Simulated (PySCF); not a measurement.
Geometry:
```csv
atom,x (Å),y (Å),z (Å)
Si1,0.101,-0.034,0.073
S2,0.134,0.040,2.180
C3,-1.658,0.167,2.498
H4,-2.064,1.095,2.073
H5,-1.775,0.182,3.589
H6,-2.190,-0.702,2.087
S7,2.108,-0.125,-0.566
C8,1.832,-0.153,-2.369
H9,1.243,-1.034,-2.659
H10,2.827,-0.211,-2.830
H11,1.330,0.766,-2.699
Cl12,-0.864,1.610,-0.735
Cl13,-0.993,-1.652,-0.619
```

PySCF 2.14.0 with density-fitted response routines calculation with shieldings: GIAO B3LYP/pcSseg-1 and geometry: PBE0-D3(BJ)/def2-SVP; no solvent model, one conformer, non-relativistic Hamiltonian, one averaged value for each set of equivalent atoms.

Scale: 13C, 1H, 29Si against TMS; CS2 for 33S; 35Cl against HCl (reference shieldings calculated alike).

```csv
atoms,nucleus,count,δ (ppm)
Si1,29Si,1,53.2
H4/H5/H6/H9/H10/H11,1H,6,?
S2/S7,33S,2,?
Cl12/Cl13,35Cl,2,136
C3/C8,13C,2,14.1
```

Question: Fill in the missing shifts.

Answer: 
- H4/H5/H6/H9/H10/H11: 2.20 ppm, hydrogen on a carbon bonded to S
- S2/S7: -79 ppm, sulfur bonded to C, Si

Shifts are as computed. Against solution values, carbons near 30 ppm lie about +2 ppm off and those near 130 ppm about +6 ppm. Of 1309 compounds with measured shifts, 239 miss one by over three times the rms of a fit or turn the order of signals round; such compounds aren't used in these exercises.

Time and hardware: the B3LYP/pcSseg-1 NMR shielding run behind this (13 atoms in its input) took 22 s of wall time on one thread of Arm Neoverse V1, with a peak memory of 1.1 GiB. The host was shared, so the time is rough.
